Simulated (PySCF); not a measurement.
The group X on ethynyl-X is varied. All species are isolated molecules in the gas phase. One relaxed conformer stands for each flexible species; it need not be the lowest. Strings in code marks are SMILES.

The S1–T1 gap (TDA) from two functionals at the same geometries (B3LYP-D3(BJ)/def2-TZVP), both in PySCF: PBE-D3(BJ)/def2-TZVP and ωB97X-D3(BJ)/def2-TZVP. Excitations are Tamm–Dancoff values on a coarser integration grid. The basis has no diffuse functions, so Rydberg states are missing or too high.

```tsv
species	ωB97X-D3(BJ)/def2-TZVP (eV)
X = methoxy (`C#COC`)	0.54
X = acetyl (`C#CC(C)=O`)	0.56
X = methylthio	0.35
X = vinyl (`C(#C)C=C`)	2.03
X = methylsulfinyl (`O=[S@@](C#C)C`)	0.51
X = fluoromethyl (`FCC#C`)	0.71
```

Q: What does PBE-D3(BJ)/def2-TZVP give for each?

A: 
- X = methoxy (`C#COC`): 0.43
- X = acetyl (`C#CC(C)=O`): 0.56
- X = methylthio: 0.37
- X = vinyl (`C(#C)C=C`): 1.51
- X = methylsulfinyl (`O=[S@@](C#C)C`): 0.39
- X = fluoromethyl (`FCC#C`): 0.71
Over these rows, drawn at random from the members with no instability flagged (it was tested for open shells, ions and some series alone), PBE minus ωB97X-D3(BJ): mean -0.12 eV, from -0.52 eV to +0.02 eV.
